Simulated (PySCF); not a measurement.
# Ionising SiAt

PBE0; Si def2-SVPD, At def2-SVPD with ECP60; scalar-relativistic core potentials (PySCF 2.14). Neutral (UKS): doublet (π ↑), Re = 2.557 Å, ωe = 329 cm⁻¹, De = 3.01 eV, HOMO -5.29 eV, LUMO -3.29 eV.

SiAt⁺ (UKS): singlet (closed shell), Re = 2.420 Å, ωe = 414 cm⁻¹. The energies at the minima are -551.73541 hartree for SiAt and -551.47049 for SiAt⁺.

Work out the adiabatic ionisation energy, without and with harmonic zero-point energies (1 hartree = 27.2114 eV, 1 eV = 8065.5 cm⁻¹), and the change of the bond length.

At PBE0: 0.26492 hartree = 7.209 eV between the minima; the zero-point term (414.0 − 329.0)/2 cm⁻¹ = +0.005 eV makes it 7.214 eV. Re changes by -13.7 pm against the neutral. The electron leaves a π orbital, and the shorter bond of the ion fits an antibonding orbital, or a change in how ionic the bond is.

SiAt⁻ (UKS): triplet (π ↑↑), Re = 2.783 Å, ωe = 220 cm⁻¹. The energies at the minima are -551.73541 hartree for SiAt and -551.79503 for SiAt⁻.

Work out the adiabatic electron affinity, without and with harmonic zero-point energies (1 hartree = 27.2114 eV, 1 eV = 8065.5 cm⁻¹), and the change of the bond length.

At PBE0: 0.05962 hartree = 1.622 eV between the minima; the zero-point term (329.0 − 220.0)/2 cm⁻¹ = +0.007 eV makes it 1.629 eV. Re changes by +22.6 pm against the neutral. The electron enters a π orbital, and the longer bond of the ion fits an antibonding orbital, or a change in how ionic the bond is.

Spin–orbit coupling is left out, which matters for elements this heavy, above all for dissociation energies. The highest Kohn–Sham level is positive in this anion. Much of that is self-interaction error, but it also means that the finite basis helps to hold the extra electron. States were picked by a PBE0 search and need not be the measured ground states.
